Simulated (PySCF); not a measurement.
A survey of $^{29}$Si NMR shifts

[PySCF 2.14: coordinates at the GFN2-xTB level; PBE0/pcSseg-1 with gauge-including orbitals; single conformer; no relativistic terms; averaged over atoms made equivalent by symmetry, fast rotation or ring inversion; gas phase]

Shieldings were converted by a linear fit to measured shifts: $^{29}$Si (scatter 8.9 ppm rms, 25.8 ppm with the 6 outliers that the fit left out vs TMS, solution or neat liquid). Occasional misses reach two or three times the rms, and more in compound classes unlike the fitted ones.

Task: Order these by $^{29}$Si shift, lowest first.
A. C[C@@H]1NC(=O)[Si@H]1N
B. C/C(=C(\[SiH3])CO)C(Cl)Cl
C. C/C=C(\C)C[SiH3]
D. O[SiH2]c1ccon1
E. CC(C)[C@H]1C[SiH2]1

Result: E (-128.4 ppm, silicon bonded to 2 C, 2 H, in a 3-membered ring), B (-80.1 ppm, silicon bonded to C, 3 H), C (-64.6 ppm, silicon bonded to C, 3 H), D (-35.8 ppm, silicon bonded to C, O, 2 H), A (-6.2 ppm, silicon bonded to 2 C, N, H, in a 4-membered ring).

Run times: 5 timed runs behind this (PBE0/pcSseg-1 NMR shielding; inputs of 12 to 19 atoms) took 30 to 93 s of wall time each (median 42 s), on one thread of Arm Neoverse N1 or Intel Xeon at 2.5 GHz. The hosts were shared with other jobs.
